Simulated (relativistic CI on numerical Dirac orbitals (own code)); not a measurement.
**The 6d ions of charge 3+**

Method of calculation: Dirac-Coulomb-Breit CI, separate exchange-only KLI orbitals for each configuration, QED by a radiative potential, valence Slater integrals scaled by 0.75 (own radial code, finite nucleus).

Each species is treated in one configuration, given outside its closed core, with all valence electrons in the open shell. Radial values are for the open shell of highest l, unscaled and averaged over j; ζ includes the Breit term. Labels give the leading LS character, summed over repeated terms.

| Ion | Configuration | Its lowest level | LS weight (%) | ⟨r⟩ (bohr) | ⟨r²⟩ (bohr²) | F² (cm⁻¹) | F⁴ (cm⁻¹) | g_J | g√(J(J+1)) |
| --- | --- | --- | --- | --- | --- | --- | --- | --- | --- |
| Rf³⁺ | 6d | ²D3/2 | 100 | 2.154 | 5.297 |  |  | 0.799 | 1.55 |
| Db³⁺ | 6d² | ³F2 | 86 | 2.066 | 4.87 | 51330 | 34280 | 0.717 | 1.76 |
| Sg³⁺ | 6d³ | ⁴F3/2 | 73 | 1.983 | 4.481 | 53530 | 35820 | 0.540 | 1.05 |
| Bh³⁺ | 6d⁴ | J = 0 (mixed) | 47 | 1.906 | 4.139 | 55730 | 37350 |  | 0.00 |
| Hs³⁺ | 6d⁵ | ⁶S5/2 | 52 | 1.836 | 3.838 | 57890 | 38850 | 1.719 | 5.09 |
| Mt³⁺ | 6d⁶ | ⁵D4 | 55 | 1.771 | 3.573 | 60000 | 40320 | 1.351 | 6.04 |
| Ds³⁺ | 6d⁷ | ⁴F9/2 | 70 | 1.713 | 3.339 | 62080 | 41760 | 1.260 | 6.27 |
| Rg³⁺ | 6d⁸ | ? | ? | ? | ? | ? | ? | ? | ? |
| Cn³⁺ | 6d⁹ | ²D5/2 | 100 | 1.608 | 2.943 |  |  | 1.200 | 3.55 |

Fill in the row of Rg³⁺.

Its lowest level ³F4; LS weight (%) 91; ⟨r⟩ (bohr) 1.658; ⟨r²⟩ (bohr²) 3.13; F² (cm⁻¹) 64110; F⁴ (cm⁻¹) 43170; g_J 1.228; g√(J(J+1)) 5.49.

NIST ASD lists another ground level for Rf³⁺ (2S1/2), Hs³⁺ (1/2).

Run times: 9 timed runs behind this took 0.25 to 0.31 s of wall time each (median 0.3 s), on one thread (processor not recorded).
